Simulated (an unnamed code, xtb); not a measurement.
## Isomers of C3H10FNSi2 in order of energy

6 gas-phase structures of C3H10FNSi2, from a drawn sample of its isomers (lower ones may exist). Each was relaxed with GFN2-xTB; where two conformers were screened, the lower at r2SCAN-D4/def2-SVP is listed:

A. `F[Si@H]([SiH3])NC1CC1`, a singlet
B. `F[C@@H]1C[C@H]1N([SiH3])[SiH3]`, a singlet
C. `FC[Si@@H]1CC[SiH2]N1`, a singlet
D. `F[Si@@H]1CC[SiH2]NC1`, a singlet
E. `FC[C@H]1C[SiH2]N[SiH2]1`, a singlet
F. `C/C(=C\F)N([SiH3])[SiH3]`, a singlet

**Question.** Which do you expect lowest at r2SCAN-D4/def2-SVP, and how would the others follow?

**Answer.** Calculated order at r2SCAN-D4/def2-SVP: D (0.0), E (25.0), C (25.1), A (36.7), F (60.2), B (69.9) kcal/mol. Less than 1 kcal/mol parts E and C, so the order within that pair means little.

Energies above the lowest of each column, in kcal/mol; the last columns are at B3LYP/def2-SVP geometries and were run for some of them only (a dash: not run or not comparable):

| structure | GFN2-xTB | HF/STO-3G | r2SCAN-D4/def2-SVP | B3LYP/def2-SVP | CCSD(T)/def2-SVP + ΔMP2/def2-TZVPP |
| --- | --- | --- | --- | --- | --- |
| D | 0.0 | 0.0 | 0.0 | 0.0 | 0.0 |
| E | 17.7 | 8.1 | 25.0 | 24.9 | 26.8 |
| C | 27.6 | 1.5 | 25.1 | 24.5 | 25.5 |
| A | 10.6 | 54.3 | 36.7 | – | – |
| F | 22.3 | 58.1 | 60.2 | – | – |
| B | 27.4 | 61.4 | 69.9 | – | – |

Every level run on D puts it lowest or level with the lowest. CCSD(T)/def2-SVP + ΔMP2/def2-TZVPP orders those it was run on as D (0.0), C (25.5), E (26.8) kcal/mol. Flexible structures stand in one conformer each, not always the lowest. Frequencies (GFN2-xTB) were run for C, D, E alone. The ΔMP2 step shifts differences by up to 3.6 kcal/mol, which makes them less sure. ΔMP2 is the change of the MP2 energy from the smaller to the larger basis.

Over these structures GFN2-xTB departs from r2SCAN-D4/def2-SVP by 17.0 kcal/mol on average once a common shift is removed. The r2SCAN-D4/def2-SVP energy: about 4.7 s on a shared host (unnamed code, xtb 6.7.1).
